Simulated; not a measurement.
Results of a calculation; reference values are marked as such.
Ionisation of neutral uranium, [Rn] 5f3 6d1 7s2, to [Rn] 5f3 7s2 as the strength of local exchange is varied. Code: a radial shooting solver on a logarithmic mesh with Libxc functionals. Model: Dirac Kohn-Sham, Slater X-alpha exchange (alpha = 2/3 is LDA exchange), no correlation, spin-unpolarised, spherical densities, point nucleus; open shells are shared between the two j in proportion to 2j + 1.

alpha  E(U) (hartree)  exchange (hartree)  IE (eV)  -e of the level emptied (eV)  <r> of it (bohr)
0.573     -27995.2137           -389.8048    3.917                 0.919 (6d5/2)             3.732
0.585     -28003.3784           -398.0880    3.995                 0.974 (6d5/2)             3.702
0.616     -28024.4818           -419.5086    4.202                 1.124 (6d5/2)             3.627
0.667     -28059.2360           -454.8193    4.557                 1.388 (6d5/2)             3.516
0.712     -28089.9382           -486.0483    4.883                 1.637 (6d5/2)             3.427
0.719     -28094.7171           -490.9123    4.935                 1.677 (6d5/2)             3.414
?         -28235.7273           -634.7877    6.584                 3.002 (6d5/2)             3.092

Which alpha was used in the last row?

Answer. alpha = 0.925. NIST Atomic Spectra Database: 6.194 eV (measured). The Delta-SCF value meets it near alpha = 0.88. Spin polarisation and multiplet splitting are left out, so open shells lie too high by an amount that depends on their filling. Sharing an open shell by 2j + 1 raises it above the true ground level by a part of the spin-orbit splitting, which enters the differences from NIST.

Beside tabulated values, note that spin-unpolarised runs miss the spin-polarisation part of the exchange energy of open shells.

Run times: 14 timed runs behind this needed 0.19 to 0.23 s of wall time each (median 0.21 s), on one thread (processor not recorded).
